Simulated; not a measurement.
Isolated molecules relaxed with PBE0-D4/def2-TZVP; ΔE leaves out vibrations. CCSD(T)/CBS is the MP2 limit (def2-TZVPP, def2-QZVPP) plus CCSD(T) − MP2 in def2-TZVPP, frozen cores. DFT in def2-TZVPP. B3LYP here is the variant with VWN-RPA as its local correlation; programs differ in this. HSE06 is defined as in plane-wave codes. def2 core potentials past Kr. For Hf, I, Te outer-core shells are correlated without core-valence functions, which leaves a few kJ/mol of doubt a bond. Each species was taken in one conformer, which may not be the lowest.

Consider the ligand exchange at the Hf–Te bond: `C=CC[Te][Hf]([Cl])([Cl])[Cl]` + HI → `[Cl][Hf]([Cl])([Cl])[I]` + `C=CC[TeH]`.

`C=CC[Te][Hf]([Cl])([Cl])[Cl]`:

Cartesian coordinates in Å:
```
C 0.332 -1.378 -0.313
C -0.031 -0.815 0.852
C -1.412 -0.449 1.217
Te -1.515 1.670 0.727
Hf 0.720 1.356 -0.950
Cl 2.835 1.003 0.007
Cl 0.404 0.381 -3.055
Cl 0.741 3.630 -1.429
H -0.407 -1.688 -1.043
H 1.368 -1.627 -0.515
H 0.739 -0.564 1.579
H -1.607 -0.542 2.284
H -2.167 -0.975 0.638
```

HI:

```xyz
2

I    -0.035   -0.612   -0.522
H     0.035    0.612    0.522
```

`[Cl][Hf]([Cl])([Cl])[I]`:

```xyz
5

Cl   -1.219   -1.247    1.560
Hf    0.025    0.009    0.065
Cl   -0.118    2.247    0.642
Cl    2.238   -0.665    0.155
I    -0.926   -0.345   -2.422
```

`C=CC[TeH]`:

```xyz
10

C    -0.251    1.330    1.111
C    -0.233    0.092    0.631
C     0.651   -0.368   -0.461
Te   -0.437   -0.875   -2.270
H     0.402    2.101    0.715
H    -0.923    1.616    1.911
H    -0.907   -0.652    1.048
H     1.205   -1.271   -0.207
H     1.359    0.402   -0.769
H    -0.865   -2.375   -1.708
```

| level | ΔE (kJ/mol) | difference from CCSD(T)/CBS |
| --- | --- | --- |
| LDA (SPW92) | -9.0 | 12.6 |
| PBE-D4 | -22.9 | -1.3 |
| revPBE-D4 | -22.6 | -1.0 |
| BLYP-D4 | -31.9 | -10.3 |
| r2SCAN-D4 | -26.4 | -4.8 |
| B97M-V | -32.2 | -10.6 |
| PBE0-D4 | -22.7 | -1.1 |
| B3LYP-D4 | -32.0 | -10.4 |
| r2SCANh-D4 | -26.1 | -4.5 |
| r2SCAN0-D4 | -25.6 | -4.0 |
| HSE06-D4 | -23.3 | -1.7 |
| BHLYP-D4 | -31.0 | -9.4 |
| CAM-B3LYP-D4 | -35.0 | -13.4 |
| ωB97X-V | -28.1 | -6.5 |
| ωB97M-V | -22.7 | -1.1 |
| PBE-QIDH | -20.0 | 1.6 |
| PBE | -36.3 | -14.7 |
| revPBE | -49.8 | -28.2 |
| BLYP | -58.5 | -36.9 |
| r2SCAN | -30.4 | -8.8 |
| B3LYP | -53.5 | -31.9 |
| r2SCAN0 | -30.3 | -8.7 |
| BHLYP | -50.9 | -29.3 |
| CAM-B3LYP | -47.9 | -26.3 |
| LC-ωPBE | -34.1 | -12.5 |
| RPA@PBE/def2-TZVPP | -14.3 | 7.3 |
| HF/def2-SVP | -58.6 | -37.0 |
| MP2/def2-SVP | -13.5 | 8.1 |
| CCSD/def2-SVP | -27.3 | -5.7 |
| CCSD(T)/def2-SVP | -20.9 | 0.7 |
| HF/def2-TZVPP | -66.4 | -44.8 |
| MP2/def2-TZVPP | -7.5 | 14.1 |
| SCS-MP2/def2-TZVPP | -19.3 | 2.3 |
| CCSD/def2-TZVPP | -25.8 | -4.2 |
| CCSD(T)/def2-TZVPP | -17.1 | 4.5 |
| HF/def2-QZVPP | -68.2 | -46.6 |
| MP2/def2-QZVPP | -10.7 | 10.9 |
| SCS-MP2/def2-QZVPP | -22.8 | -1.2 |
| MP2/CBS(def2) | -12.0 | 9.6 |
| CCSD/CBS(def2) | -30.3 | -8.7 |
| CCSD(T)/CBS | -21.6 | 0 |

Largest T1 diagnostic among the species: 0.014.

From BLYP to BHLYP (50 % exact exchange), in def2-TZVPP and without D4, ΔE moves by +7.5 kJ/mol. In def2-TZVPP, CCSD(T) changes the Hartree–Fock value by +49.3 kJ/mol (the triples alone add +8.7 kJ/mol) and MP2 changes it by +58.9 kJ/mol.

CCSD(T)/CBS has its own doubt, a few kJ/mol and more with outer-core shells, so smaller differences from it don't rank the levels.

Wall-clock times of runs on species here (2 to 13 atoms): HSE06-D4/def2-TZVPP single point, 2 s on 4 threads; CCSD(T)/def2-QZVPP single point, 2.6 s on 2 threads; r2SCANh-D4/def2-TZVPP single point (4 runs), 0.65 to 9.5 s each on 2 to 4 threads, plus one NVIDIA H100 GPU for one of the runs; LC-wPBE/def2-TZVPP single point (2 runs), 4 to 4.1 s each on 2 to 4 threads, plus one NVIDIA H100 GPU for one of the runs; wB97X-V/def2-TZVPP single point (4 runs), 0.9 to 15 s each on 2 to 4 threads, plus one NVIDIA H100 GPU for one of the runs; PBE0-D4/def2-TZVP vibrational analysis (4 runs), 3.6 s to 4.4 min each on 2 to 4 threads, plus one NVIDIA H100 GPU for one of the runs. They ran on AMD EPYC 7R13 or Arm Neoverse V1 (where recorded). Some hosts and some GPUs were shared, and the program was a development build.
